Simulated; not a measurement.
The numbers below are computed, except where a source is named.
All-electron atom: the radium ion Ra3+ in [Xe] 4f14 5d9.5 6s2 6p5 7s0.5 (fractional occupations, a model configuration).

Level of theory: scalar-relativistic Kohn-Sham, PBE, spin-polarised, spherical densities, point nucleus; open shells are filled with parallel spins first (spin-orbit coupling, left out, can overturn this in heavy ions) (a radial shooting solver on a logarithmic mesh with Libxc functionals).

Energy parts (eV):
part                       energy
total                  -679498.83
kinetic                 786254.26
electron-nucleus      -1707143.86
Hartree                 253233.42
exchange-correlation    -11842.66

Orbitals (lengths in bohr, moments of r in powers of bohr; r(max) is where P^2 peaks):
\begin{tabular}{lrrrr}
orbital & occ. & eigenvalue (eV) & r(max) & <r> \\ \hline
1s up & 1 & -104275.5 & 0.008771 & 0.01455 \\
1s down & 1 & -104275.5 & 0.008771 & 0.01455 \\
2s up & 1 & -19188.88 & 0.05161 & 0.06116 \\
2s down & 1 & -19188.77 & 0.05161 & 0.06116 \\
2p up & 3 & -16164.69 & 0.04364 & 0.05640 \\
2p down & 3 & -16164.59 & 0.04364 & 0.05640 \\
3s up & 1 & -4783.298 & 0.1458 & 0.1578 \\
3s down & 1 & -4783.237 & 0.1458 & 0.1578 \\
3p up & 3 & -3934.146 & 0.1476 & 0.1611 \\
3p down & 3 & -3934.079 & 0.1476 & 0.1611 \\
3d up & 5 & -3148.989 & 0.1204 & 0.1463 \\
3d down & 5 & -3148.899 & 0.1204 & 0.1463 \\
4s up & 1 & -1196.949 & 0.3258 & 0.3437 \\
4s down & 1 & -1196.829 & 0.3258 & 0.3437 \\
4p up & 3 & -919.2254 & 0.3463 & 0.3687 \\
4p down & 3 & -919.1089 & 0.3463 & 0.3687 \\
4d up & 5 & -623.3176 & 0.3502 & 0.3842 \\
4d down & 5 & -623.1837 & 0.3502 & 0.3841 \\
4f up & 7 & -303.5002 & 0.3080 & 0.3875 \\
4f down & 7 & -303.3505 & 0.3080 & 0.3874 \\
5s up & 1 & -272.9919 & 0.6881 & 0.7303 \\
5s down & 1 & -272.4836 & 0.6879 & 0.7301 \\
5p up & 3 & -189.8724 & 0.7643 & 0.8231 \\
5p down & 3 & -189.3086 & 0.7642 & 0.8227 \\
5d up & 5 & -98.8562 & 0.8779 & 0.9866 \\
5d down & 4.5 & -98.2159 & 0.8775 & 0.9855 \\
6s up & 1 & -61.9507 & 1.495 & 1.623 \\
6s down & 1 & -61.0075 & 1.493 & 1.621 \\
6p up & 3 & -41.9422 & 1.773 & 1.954 \\
6p down & 2 & -40.9376 & 1.771 & 1.954 \\
7s up & 0.5 & -21.1509 & 3.298 & 3.508 \\
7s down & 0 & -20.3536 & 3.307 & 3.491 \\
\end{tabular}

The highest occupied level is 7s up at -21.151 eV. The density falls to 0.001 e/bohr^3 at r = 4.09 bohr. Summed over all electrons, <r^2> = 56.16 bohr^2, which gives a Langevin (diamagnetic) susceptibility term of -44.5 x 10^-6 cm^3/mol. Spin moment in Bohr magnetons: 2.

Run on one thread of a shared host, so times are rough (Arm Neoverse N1): 0.43 s of CPU time, 0.43 s wall, 14 iterations on 2585 mesh points.
